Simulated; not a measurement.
Program: an electronic-structure code. Geometries: PBE0-D4/def2-TZVP. ΔE: electronic, gas phase. CBS: MP2 limit from def2 TZ/QZ plus the TZ coupled-cluster correction, frozen cores. This one scheme is used for every species. DFT in def2-TZVPP. B3LYP here is the variant with VWN-RPA as its local correlation; programs differ in this. One conformer a species, not always the lowest.

Reaction (ligand exchange at the Si–C bond): `C[SiH](F)CN` + NH₃ → `NC[SiH](N)F` + CH₄

Q: Is it downhill or uphill in electronic energy at CCSD(T)/CBS, and by how much? (An estimate is asked.)

A: the program gave: Downhill: ΔE = -17.3 kcal/mol.

Q: What do these levels give: r2SCAN-D4, PBE, r2SCAN, B3LYP, HF/def2-TZVPP, HF/def2-QZVPP? (Best estimate.)

A: the program gave: r2SCAN-D4 -17.7, PBE -16.3, r2SCAN -17.7, B3LYP -18.1, HF/def2-TZVPP -19.3, HF/def2-QZVPP -19.3 kcal/mol.

Largest T1 diagnostic among the species: 0.010.

In def2-TZVPP, CCSD(T) changes the Hartree–Fock value by +1.9 kcal/mol (the triples alone add +0.2 kcal/mol) and MP2 changes it by +1.4 kcal/mol.

Wall-clock times of runs on species here: CCSD(T)/def2-TZVPP single point (4 runs), 0.55 s to 5.3 min each. They ran on 2 to 4 threads of various AMD EPYC, Arm Neoverse and Intel Xeon processors (where recorded). Some shared hosts; development build.
